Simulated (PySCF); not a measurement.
A side-by-side comparison of computed properties.

First species: C5H13BFP.
Z-matrix (Å and degrees, PBE0-D3(BJ)/def2-SVP geometry), rows numbered from 1:
```
B 
P   1  1.9087
C   2  1.8461  1  115.88
C   3  1.5223  2  105.74  1  -133.96
F   4  1.3836  3  108.62  2   -82.61
C   4  1.5176  3  107.41  2    34.54
C   6  1.5336  4  107.50  3   -50.26
C   7  1.5187  2  114.09  1   -20.01
H   1  1.2222  2  106.10  3   176.37
H   1  1.2266  2  102.93  3    56.26
H   1  1.2224  2  104.94  3   -62.51
H   2  1.4171  1  116.61  3   123.48
H   3  1.1006  2  107.01  1   -15.84
H   3  1.0984  2  113.12  1   103.33
H   4  1.1028  3  111.99  2   158.84
H   6  1.1008  4  111.22  3  -172.70
H   6  1.1036  4  108.80  3    69.05
H   7  1.1014  2  105.99  1  -141.57
H   8  1.0993  7  111.60  2   -61.56
H   8  1.0999  7  111.21  2    58.29
H   8  1.1011  7  110.25  2   178.54
```

Second species: C3H14ClNSi3.
SMILES: `CC[Si@H](Cl)[SiH2][SiH2]NC`

Levels: wB97X-D/def2-SVPD for HOMO energy, LUMO energy, HOMO–LUMO gap and static isotropic polarisability; TDDFT wB97X-D/def2-SVPD for lowest singlet excitation; TDA wB97X-D/def2-SVPD for lowest triplet excitation (Tamm–Dancoff); ΔSCF wB97X-D/def2-SVPD for vertical ionisation energy. Geometries: PBE0-D3(BJ)/def2-SVP. Each species is one conformer at its optimised geometry, gas phase, non-relativistic unless stated. Electronic properties by PySCF.

Dipoles, sizes and rotational constants follow the conformer. The torsions of the flexible species, by atom-mapped SMILES:
- `[CH3:1][CH2:2][Si@H:3]([Cl:4])[SiH2:5][SiH2:6][NH:7][CH3:8]`: C1–C2–Si3–Cl4 174°, C2–Si3–Si5–Si6 54°, Si3–Si5–Si6–N7 -175°, Si5–Si6–N7–C8 -171°

The conformers of `[BH3-][P@@H+]1C[C@@H](F)C[C@@H]1C` aren't listed.

**Question.** Which has the higher vertical ionisation energy?

**Answer.** The first: 10.54 eV against 8.78 eV, a difference of 1.76 eV.

**Question.** Which has the higher T1 energy?

**Answer.** The first: 7.09 eV against 5.42 eV, a difference of 1.67 eV.

**Question.** Which of the two has the higher HOMO energy, and by how much?

**Answer.** The second: -8.69 eV against -10.02 eV, a difference of 1.33 eV.

**Question.** Which has the higher HOMO–LUMO gap?

**Answer.** The first: 11.89 eV against 10.06 eV, a difference of 1.83 eV.

**Question.** Which of the two has the higher static isotropic polarisability, and by how much?

**Answer.** The second: 145.3 au against 100.5 au, a difference of 44.8 au.

**Question.** Which of the two has the higher LUMO energy, and by how much?

**Answer.** The first: 1.87 eV against 1.37 eV, a difference of 0.50 eV.

**Question.** Which of the two has the higher S1 energy, and by how much?

**Answer.** The first: 7.69 eV against 5.72 eV, a difference of 1.97 eV.

On the first: The ΔSCF ionisation energy exceeds −ε(HOMO) by 0.52 eV with wB97X-D; the lowest state found was started with its hole in HOMO−2. S1 lies 4.20 eV below the HOMO–LUMO gap; its leading configuration is HOMO−1→LUMO, weight 0.20, beside HOMO→LUMO, weight 0.14.

On the second: In wavenumbers S1 is 46100 cm⁻¹ (1 eV = 8065.54 cm⁻¹). The vertical singlet–triplet gap S1 − T1 is 0.30 eV (TDDFT singlet less Tamm–Dancoff triplet; S1: HOMO→LUMO+1, weight 0.42, beside HOMO→LUMO, weight 0.39; T1: HOMO→LUMO, weight 0.44, beside HOMO→LUMO+1, weight 0.33).

Of two timed runs behind this (TDDFT wB97X-D/def2-SVPD; inputs of 21 to 22 atoms), the shorter took 7.6 min of wall time and the longer 8.8 min, on one thread of Arm Neoverse V1 (where recorded). Some hosts were shared with other jobs.
